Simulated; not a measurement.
All-electron atom: No22+ in [Hg] (the NIST ground configuration).

All-electron calculation, scalar-relativistic Kohn-Sham, PBE, spin-polarised, spherical densities, finite nucleus; Fermi nuclear charge, rms radius 5.9 fm (estimated from 0.836 A^(1/3) + 0.57 fm). Program: a radial shooting solver on a logarithmic mesh with Libxc functionals.

Energy parts (eV):
part                       energy
total                  -989867.53
kinetic                1224433.64
electron-nucleus      -2517751.72
Hartree                 318388.71
exchange-correlation    -14938.17

Orbitals (lengths in bohr, moments of r in powers of bohr; r(90%) holds 90 % of the orbital's charge):
1s: occ. 2; eigenvalue (eV) -150476.3; <r^4> 1.106e-07; r(90%) 0.0218; <r> 0.01161
2s: occ. 2; eigenvalue (eV) -29753.59; <r^4> 0.00001432; r(90%) 0.0765; <r> 0.04870
2p: occ. 6; eigenvalue (eV) -23797.04; <r^4> 0.00001474; r(90%) 0.0770; <r> 0.04692
3s: occ. 2; eigenvalue (eV) -8151.601; <r^4> 0.0005033; r(90%) 0.186; <r> 0.1261
3p: occ. 6; eigenvalue (eV) -6535.298; <r^4> 0.0006577; r(90%) 0.199; <r> 0.1328
3d: occ. 10; eigenvalue (eV) -5351.919; <r^4> 0.0005166; r(90%) 0.188; <r> 0.1216
4s: occ. 2; eigenvalue (eV) -2580.461; <r^4> 0.009590; r(90%) 0.385; <r> 0.2697
4p: occ. 6; eigenvalue (eV) -2053.091; <r^4> 0.01411; r(90%) 0.425; <r> 0.2950
4d: occ. 10; eigenvalue (eV) -1601.241; <r^4> 0.01711; r(90%) 0.448; <r> 0.3042
4f: occ. 14; eigenvalue (eV) -1152.482; <r^4> 0.01652; r(90%) 0.446; <r> 0.2919
5s: occ. 2; eigenvalue (eV) -984.6627; <r^4> 0.1391; r(90%) 0.749; <r> 0.5343
5p: occ. 6; eigenvalue (eV) -806.6716; <r^4> 0.2196; r(90%) 0.840; <r> 0.5973
5d: occ. 10; eigenvalue (eV) -639.6775; <r^4> 0.3360; r(90%) 0.938; <r> 0.6589
6s: occ. 2; eigenvalue (eV) -491.4438; <r^4> 1.427; r(90%) 1.33; <r> 0.9670
6p: occ. 0; eigenvalue (eV) -422.8242; <r^4> 2.208; r(90%) 1.49; <r> 1.078
7s: occ. 0; eigenvalue (eV) -299.1272; <r^4> 9.044; r(90%) 2.10; <r> 1.541

The highest occupied level is 6s at -491.44 eV. For comparison, the ionisation energy in NIST's Atomic Spectra Database is 496 eV (theoretical). In exact Kohn-Sham theory the highest level is minus the ionisation energy, but local and semilocal functionals leave it too shallow, through self-interaction and a potential that decays too fast; potentials with the right tail come closer. The electron density at the nucleus is 1.637e+07 e/bohr^3 (large components only). The density falls to 0.001 e/bohr^3 at r = 1.86 bohr.

Beside tabulated values, note that scalar-relativistic runs lack spin-orbit coupling.

Run time: the calculation behind this needed 0.32 s of wall time on one thread (processor not recorded).
